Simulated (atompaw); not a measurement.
How hard is this Br PAW (atompaw) potential?

atompaw 4.2.0.5 input, output lines left out:

```
Br 35
GGA-PBE scalarrelativistic loggrid 1500 logderivrange -3 5 201
4 4 3 0 0 0
4 1 5
0 0 0
c
c
c
v
c
c
v
c
2
1.50 1.20 1.30 1.30
y
-0.85
n
y
0.55
n
y
-0.05
y
0.6
n
custom polynom vanderbiltortho besselshape
bessel
1.50
1.50
1.50
1.50
1.40
1.40
```

The pseudo-atom Hamiltonian at the reference potential is diagonalised in spherical Bessel functions j_l(qr) that vanish at 20 bohr, with q² up to the cutoff. All-electron valence levels (Ry): 4s -1.4799, 4p -0.5777.

How do the lowest levels (Ry) of each channel move with the cutoff, and are there ghosts?

```csv
cutoff (Ry),s #1,p #1,p #2,d #1,d #2,f #1,f #2,Σ f·Δε (mRy)
8,-1.3953,-0.5636,0.0313,0.0704,0.1522,0.1175,0.2500,239.3
10,-1.4143,-0.5676,0.0312,0.0703,0.1519,0.1175,0.2500,181.7
15,-1.4525,-0.5689,0.0311,0.0703,0.1516,0.1175,0.2500,98.7
18,-1.4702,-0.5707,0.0311,0.0703,0.1514,0.1175,0.2500,54.1
21,-1.4761,-0.5729,0.0311,0.0702,0.1511,0.1175,0.2500,31.7
30,-1.4793,-0.5770,0.0309,-1.3734,0.0705,0.1175,0.2500,4.4
35,-1.4793,-0.5775,0.0309,-2.7937,0.0704,0.1175,0.2500,2.1
40,-1.4795,-0.5775,0.0309,-3.4571,0.0704,0.1175,0.2500,1.5
45,-1.4797,-0.5775,0.0309,-3.6673,0.0704,0.1175,0.2500,1.2
55,-1.4798,-0.5776,0.0309,-3.8326,0.0704,0.1175,0.2500,0.5
60,-1.4798,-0.5776,0.0309,-3.8396,0.0704,0.1175,0.2500,0.3
400,-1.4799,-0.5777,0.0309,-3.9008,0.0704,0.1175,0.2500,0.0
```

Result: ghost state, extra bound levels that the all-electron valence spectrum of the same l lacks: d at -53.1 eV (a true bound ghost makes a file unfit for plane-wave use); 10 mRy is reached at 30 Ry and 1 mRy at 50 Ry.

Time and hardware: the atompaw run behind this took 3.9 s (wall time) on one thread (processor not recorded).
